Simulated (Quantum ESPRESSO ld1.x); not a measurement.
Question: The aim is neutral curium in [Rn] 5f7 6d1 7s2. This ld1.x (Quantum ESPRESSO 7.5) run was made with `OMP_NUM_THREADS=1 ld1.x < ld1.in > ld1.out`. Can the result be used? Name any fault.

```
 &input
    zed=96.0,
    iswitch=1,
    rel=2,
    dft='PZ',
    config='[Rn] 5f7 6d1 7s2',
    lsmall=.true.,
    atom='Cm',
    prefix='ld1',
    max_out_wfc=37,
    file_charge='ld1.rho',
 /
```

Output (excerpt):

```
     Program LD1 v.7.5 starts

 classical turning point too close to mesh           7           0          -1   [3 such lines]
 classical turning point too close to mesh           5           3           3   [2 such lines]
 state nlj           5           3   3.5000000000000000       not converged   [7 such lines]
     --------------------------- All-electron run ----------------------------

     dirac relativistic calculation

     atomic number is 96.00
     dft =PZ   lsd =0 sic =0 latt =0  beta=0.20 tr2=1.0E-14
     Exchange-correlation= PZ
                           (   1   1   0   0   0   0   0)
     mesh =2147 r(mesh) =  99.84828 a.u. xmin = -8.00 dx = 0.00800
     1 Ry =  13.60569312 eV, c = 137.03599908

     n l j   nl                  e(Ry)          e(Ha)          e(eV)
     Spin orbit split results
     1 0 0.5 1S 1( 2.00)     -9448.1105     -4724.0552   -128548.0916
     2 0 0.5 2S 1( 2.00)     -1793.7545      -896.8773    -24405.2734
     2 1 0.5 2P 1( 2.00)     -1731.7527      -865.8763    -23561.6957
     2 1 1.5 2P 1( 4.00)     -1383.3919      -691.6960    -18822.0061
     3 0 0.5 3S 1( 2.00)      -459.0463      -229.5231     -6245.6430
     3 1 0.5 3P 1( 2.00)      -430.9214      -215.4607     -5862.9848
     3 1 1.5 3P 1( 4.00)      -349.7553      -174.8777     -4758.6638
     4 0 0.5 4S 1( 2.00)      -119.9327       -59.9664     -1631.7679
     4 1 0.5 4P 1( 2.00)      -107.1282       -53.5641     -1457.5534
     4 1 1.5 4P 1( 4.00)       -85.4922       -42.7461     -1163.1808
     3 2 1.5 3D 1( 4.00)      -306.0663      -153.0331     -4164.2439
     3 2 2.5 3D 1( 6.00)      -290.0164      -145.0082     -3945.8736
     5 0 0.5 5S 1( 2.00)       -27.3173       -13.6587      -371.6712
     5 1 0.5 5P 1( 2.00)       -22.1800       -11.0900      -301.7746
     5 1 1.5 5P 1( 4.00)       -16.7583        -8.3791      -228.0079
     4 2 1.5 4D 1( 4.00)       -65.3708       -32.6854      -889.4145
     4 2 2.5 4D 1( 6.00)       -61.4552       -30.7276      -836.1408
     6 0 0.5 6S 1( 2.00)        -4.0798        -2.0399       -55.5078
     5 2 1.5 5D 1( 4.00)        -9.2796        -4.6398      -126.2559
     5 2 2.5 5D 1( 6.00)        -8.4720        -4.2360      -115.2679
     4 3 2.5 4F 1( 6.00)       -34.9338       -17.4669      -475.2989
     4 3 3.5 4F 1( 8.00)       -33.8764       -16.9382      -460.9122
     6 1 0.5 6P 1( 2.00)        -2.5630        -1.2815       -34.8710
     6 1 1.5 6P 1( 4.00)        -1.6891        -0.8446       -22.9814
     5 3 2.5 5F 1( 6.00)        -0.5160        -0.2580        -7.0210
     5 3 3.5 5F 1( 1.00)        -0.4144        -0.2072        -5.6387
     6 2 1.5 6D 1( 1.00)        -0.1776        -0.0888        -2.4158
     6 2 2.5 6D 1( 0.00)        -0.1362        -0.0681        -1.8527
     7 0 0.5 7S 1( 2.00)        -0.3402        -0.1701        -4.6287
     Averaged results
     1 0     1S 1( 2.00)     -9448.1105     -4724.0552   -128548.0916
     2 0     2S 1( 2.00)     -1793.7545      -896.8773    -24405.2734
     2 1     2P 1( 6.00)     -1499.5122      -749.7561    -20401.9026
     3 0     3S 1( 2.00)      -459.0463      -229.5231     -6245.6430
     3 1     3P 1( 6.00)      -376.8107      -188.4054     -5126.7708
     4 0     4S 1( 2.00)      -119.9327       -59.9664     -1631.7679
     4 1     4P 1( 6.00)       -92.7042       -46.3521     -1261.3050
     3 2     3D 1(10.00)      -296.4363      -148.2182     -4033.2217
     5 0     5S 1( 2.00)       -27.3173       -13.6587      -371.6712
     5 1     5P 1( 6.00)       -18.5655        -9.2828      -252.5968
     4 2     4D 1(10.00)       -63.0214       -31.5107      -857.4502
     6 0     6S 1( 2.00)        -4.0798        -2.0399       -55.5078
     5 2     5D 1(10.00)        -8.7951        -4.3975      -119.6631
     4 3     4F 1(14.00)       -34.3296       -17.1648      -467.0779
     6 1     6P 1( 6.00)        -1.9804        -0.9902       -26.9446
     5 3     5F 1( 7.00)        -0.4580        -0.2290        -6.2311
     6 2     6D 1( 1.00)        -0.1527        -0.0764        -2.0780
     7 0     7S 1( 2.00)        -0.3402        -0.1701        -4.6287

     final scf error:  3.6E-15 reached in  33 iterations

     Etot =  -62702.162999 Ry,  -31351.081499 Ha, -853106.387906 eV

     Ekin =   78940.039599 Ry,   39470.019799 Ha, 1074033.953897 eV
     Encl = -163859.186939 Ry,  -81929.593469 Ha,-2229417.812872 eV
     Eh   =   23222.982051 Ry,   11611.491025 Ha,  315964.767184 eV
     Exc  =   -1005.997709 Ry,    -502.998855 Ha,  -13687.296115 eV
```

Answer: Yes, it can be used (harmless). The line at issue: atom='Cm'. atom and zed name the same element, and the result equals that of the sound run.

Timing: two timed runs behind this needed 1.1 s of wall time each, on one thread of Intel Xeon at 2.6 GHz. The hosts were shared, so the times are rough.
